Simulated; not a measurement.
Relaxation path of Ga(Me)3 (intended: SMILES [CH3][Ga]([CH3])[CH3]) (positions of Ga1 and C10 exchanged). Method: B3LYP (VWN5)/def2-TZVP, restricted.

SMILES: [CH3][Ga]([CH3])[CH3]
```xyz
13

Ga     1.5851    -0.2742     1.2570
C     -1.4347    -1.4570    -0.1768
H     -1.1446    -2.1890    -0.9362
H     -2.3997    -1.0385    -0.4778
H     -1.5758    -2.0001     0.7619
C     -0.1611     1.7349    -1.0743
H      0.6216     1.7883    -1.8364
H     -0.0443     2.6126    -0.4317
H     -1.1268     1.8123    -1.5818
C     -0.0135     0.0047     0.0097
H      1.9881     0.6795     1.6094
H      2.3956    -0.8020     0.7456
H      1.3101    -0.8715     2.1314
```
Charge 0, spin multiplicity 1.

Energy above the end point at the optimiser's evaluations (trial steps that it rejected included):

```
evaluation | kcal/mol
        1 | ############################## 399.91
        4 | ##### 61.19
        6 | #### 53.86
        9 | #### 53.23
       12 | #### 52.44
       15 | #### 48.88
       17 | ### 34.71
       20 | # 9.09
       23 |  2.01
       26 |  0.46
       28 |  0.01
       31 |  0.00
```

Distances along the way (Å):

```
evaluation  Ga1–C2  Ga1–C6  C10–H11  C10–H13
----------  ------  ------  -------  -------
1             3.55    3.54     2.65     2.65
7             3.12    3.12     2.93     2.92
13            3.09    3.07     2.96     2.98
19            3.08    3.03     3.01     3.05
25            2.99    2.98     3.10     3.09
31            2.96    2.96     3.12     3.12
```

Outcome: it rearranges, SMILES C[CH](C)[GaH2]; minimum (Cs). The multiplicity was held at 1; other spin states were not compared, and one may lie lower. Another start of this set ends 21.5 kcal/mol lower at this level (the intended structure, SMILES [CH3][Ga]([CH3])[CH3]; C1).
